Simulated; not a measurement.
CH8ClNOSi2, SMILES `CO[Si](N)([SiH3])Cl`, relaxed with RKS PBE0-D4/def2-TZVP from a GFN2-xTB geometry. The force threshold is 0.005 eV/Å; the program also tests the step.

The species carries charge 0 and has multiplicity 1.

Start:

```xyz
14

C     0.521   -1.719    1.492
O     0.695   -0.678    0.570
Si   -0.387    0.025   -0.415
N    -1.703    0.644    0.526
Si    0.983    1.450   -1.582
Cl   -1.337   -1.385   -1.545
H     1.493   -1.941    1.932
H     0.134   -2.610    0.994
H    -0.178   -1.423    2.277
H    -2.574    0.877    0.076
H    -1.508    1.303    1.263
H     0.273    2.005   -2.740
H     2.218    0.849   -2.088
H     1.371    2.603   -0.758
```

(1) How much energy does the relaxation release, and in how many steps? (Best estimate.)

(2) Which bonds change most? (Estimate.)

(3) Give the relaxed structure. (Best estimate.)

## Answers

(1) The program gave: 0.12 eV, in 16 steps, 1 of them rejected.

(2) Computed: Si3–Si5 from 2.296 to 2.332 Å; Si3–Cl6 from 2.041 to 2.071 Å; Si3–N4 from 1.732 to 1.705 Å; Si5–H13 from 1.464 to 1.486 Å.

(3) The program gave:
```xyz
14

C     0.463   -1.741    1.528
O     0.782   -0.725    0.597
Si   -0.297    0.028   -0.365
N    -1.590    0.682    0.534
Si    0.974    1.513   -1.637
Cl   -1.227   -1.328   -1.624
H     1.313   -1.862    2.201
H     0.280   -2.689    1.013
H    -0.424   -1.480    2.113
H    -2.540    0.597    0.214
H    -1.462    1.455    1.166
H     0.098    2.165   -2.648
H     2.085    0.813   -2.333
H     1.545    2.572   -0.759
```

Wall-clock time of a run on this molecule (14 atoms): PBE0-D4/def2-TZVP relaxation, 27 s. It ran on one NVIDIA H100 GPU, with 2 threads of AMD EPYC 7R13. The host and GPU were shared, so the time is rough. The program was a development build.
